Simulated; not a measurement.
Th II, configuration [Rn] 5f1 6d1 7s1 (not the ground configuration).

Calculated with a radial shooting solver on a logarithmic mesh with Libxc functionals: scalar-relativistic Kohn-Sham, PBEsol, spin-unpolarised, spherical densities, finite nucleus; Fermi nuclear charge, rms radius 5.7848 fm.

Energy parts (eV):
total: -719106.42
kinetic: 837174.80
electron-nucleus: -1812606.91
Hartree: 268484.16
exchange-correlation: -12158.47

Orbitals (lengths in bohr, moments of r in powers of bohr; r(max) is where P^2 peaks; r(90%) holds 90 % of the orbital's charge):
| orbital | occ. | eigenvalue (eV) | <1/r> | r(max) | <r^2> | r(90%) |
|---|---|---|---|---|---|---|
| 1s | 2 | -109876.4 | 117.9 | 0.008456 | 0.0002787 | 0.0261 |
| 2s | 2 | -20379.35 | 27.77 | 0.04998 | 0.004176 | 0.0925 |
| 2p | 6 | -17070.04 | 23.48 | 0.04243 | 0.003690 | 0.0897 |
| 3s | 2 | -5108.916 | 10.26 | 0.1413 | 0.02675 | 0.224 |
| 3p | 6 | -4184.364 | 9.043 | 0.1434 | 0.02844 | 0.234 |
| 3d | 10 | -3351.513 | 8.412 | 0.1171 | 0.02364 | 0.220 |
| 4s | 2 | -1285.147 | 4.468 | 0.3150 | 0.1243 | 0.475 |
| 4p | 6 | -982.6564 | 3.952 | 0.3356 | 0.1443 | 0.515 |
| 4d | 10 | -667.9608 | 3.569 | 0.3391 | 0.1582 | 0.549 |
| 4f | 14 | -330.9162 | 3.221 | 0.2961 | 0.1610 | 0.576 |
| 5s | 2 | -284.3676 | 1.994 | 0.6599 | 0.5441 | 0.986 |
| 5p | 6 | -192.1380 | 1.723 | 0.7328 | 0.6928 | 1.12 |
| 5d | 10 | -92.7643 | 1.415 | 0.8354 | 0.9881 | 1.36 |
| 5f | 1 | -7.0783 | 0.7990 | 1.174 | 3.731 | 2.86 |
| 6s | 2 | -49.1734 | 0.8461 | 1.421 | 2.687 | 2.20 |
| 6p | 6 | -27.2942 | 0.6751 | 1.697 | 4.095 | 2.75 |
| 6d | 1 | -7.7246 | 0.4133 | 2.477 | 10.98 | 4.68 |
| 7s | 1 | -8.9573 | 0.3223 | 3.477 | 16.92 | 5.58 |

The highest occupied level is 5f at -7.078 eV. The electron density at the nucleus is 5.72e+06 e/bohr^3 (large components only). Summed over all electrons, <r^2> = 82.14 bohr^2, which gives a Langevin (diamagnetic) susceptibility term of -65.1 x 10^-6 cm^3/mol. The density falls to 0.001 e/bohr^3 at r = 4.88 bohr.

Timing: the run behind this took 0.25 s on one thread of Arm Neoverse N1. The host was shared with other jobs.
